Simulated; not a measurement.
Th44+, configuration [Kr] 4d10 (the NIST ground configuration). All-electron calculation, Dirac Kohn-Sham, PBE, spin-unpolarised, spherical densities, finite nucleus; Fermi nuclear charge, rms radius 5.7848 fm. Program: a radial shooting solver on a logarithmic mesh with Libxc functionals.

Unscreened Slater integrals over Kohn-Sham orbitals (hartree). Large and small components are both included. Empty in this configuration: 5s1/2.

integral           value
F0(4d5/2,4d5/2)   2.7011
F2(4d5/2,4d5/2)   1.3731
F4(4d5/2,4d5/2)  0.93470
F0(4d5/2,4d3/2)   2.7324
F2(4d5/2,4d3/2)   1.3851
G2(4d5/2,4d3/2)   1.3742
G4(4d5/2,4d3/2)  0.93592
F0(4d5/2,4p3/2)   2.6814
F2(4d5/2,4p3/2)   1.3670
G1(4d5/2,4p3/2)   1.6832
G3(4d5/2,4p3/2)   1.0821
F0(4d5/2,4p1/2)   2.7958
G3(4d5/2,4p1/2)   1.1288
F0(4d5/2,5s1/2)   1.9173
G2(4d5/2,5s1/2)  0.22658
F0(4d3/2,4d3/2)   2.7653
F2(4d3/2,4d3/2)   1.4002
F0(4d3/2,4p3/2)   2.7114
F2(4d3/2,4p3/2)   1.3757
G1(4d3/2,4p3/2)   1.6672
G3(4d3/2,4p3/2)   1.0758
F0(4d3/2,4p1/2)   2.8316
G1(4d3/2,4p1/2)   1.8180
F0(4d3/2,5s1/2)   1.9277
G2(4d3/2,5s1/2)  0.21832
F0(4p3/2,4p3/2)   2.6705
F2(4p3/2,4p3/2)   1.3836
F0(4p3/2,4p1/2)   2.7799
G2(4p3/2,4p1/2)   1.3688
F0(4p3/2,5s1/2)   1.9127
G1(4p3/2,5s1/2)  0.20405
F0(4p1/2,4p1/2)   2.9123
F0(4p1/2,5s1/2)   1.9503
G1(4p1/2,5s1/2)  0.19657
F0(5s1/2,5s1/2)   1.6225

The calculation behind this needed 0.09 s on one thread (processor not recorded).
